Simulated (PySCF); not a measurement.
NMR parameters of cis-RuCl2(CO)4

cis-RuCl2(CO)4, C4Cl2O4Ru, point group C2v.

Bonds: Ru1-Cl2 2.402 Å, Ru1-C3 1.905 Å, Ru1-Cl5 2.402 Å, Ru1-C6 1.905 Å, Ru1-C8 1.965 Å, Ru1-C10 1.966 Å, C3-O4 1.136 Å, C6-O7 1.136 Å, C8-O9 1.129 Å, C10-O11 1.128 Å.

GIAO calculations in PySCF 2.14.0 with density-fitted response routines on the PBE0-D3(BJ)/def2-SVP structure: isolated species, scalar relativity only through the core potential, equivalent atoms averaged; basis pcSseg-1 (def2-TZVP on Ru).

(1) Give the isotropic shieldings (ppm) with PBE0, wB97X-D.

(2) And the chemical shifts, against references computed in the same way?

(3) Which part of the shielding of Cl2/Cl5 depends on the functional?

## Answers

(1) 
```csv
atoms,environment,PBE0,wB97X-D
Cl2/Cl5,chlorine bonded to Ru,1235,1287
O9/O11,oxygen bonded to C,-90.3,-93.4
O4/O7,oxygen bonded to C,-75.0,-83.1
C8/C10,"carbon bonded to O, Ru",-21.6,-23.6
C3/C6,"carbon bonded to O, Ru",-20.9,-25.9
HOMO–LUMO gap (eV),–,5.22,8.80
```

(2) 
| atoms | nucleus, reference | PBE0 | wB97X-D |
| --- | --- | --- | --- |
| Cl2/Cl5 | 35Cl, HCl | -292 | -347 |
| O9/O11 | 17O, H2O | 424.8 | 426.6 |
| O4/O7 | 17O, H2O | 409.6 | 416.3 |
| C8/C10 | 13C, TMS | 206.0 | 208.2 |
| C3/C6 | 13C, TMS | 205.3 | 210.4 |

(3) Diamagnetic: PBE0 1145, wB97X-D 1146 ppm; paramagnetic: PBE0 90, wB97X-D 141 ppm. The diamagnetic part, set mainly by inner electrons, hardly moves; the paramagnetic part goes with low-lying magnetically allowed excitations and carries the spread.

Ru is described by an effective core potential, so it has no shielding of its own here; spin–orbit effects on the atoms bonded to it, which can be large, are absent, and the values of these neighbours are rough. Unscaled 17O shifts of doubly bonded oxygen tend to come out too high, by tens of ppm or more. Experimental scales use liquid or dissolved standards, which lie at an offset from isolated H2O (liquid H2O: subtract about 36 ppm).

Wall times with 11 atoms in the input: wB97X-D/pcSseg-1 Ru:def2-TZVP NMR shielding, 2.4 min; PBE0/pcSseg-1 Ru:def2-TZVP NMR shielding, 2.5 min. They ran on one thread of Intel Xeon at 2.5 GHz. The times give a sense of scale, and aren't a controlled comparison. The hosts were shared with other jobs.
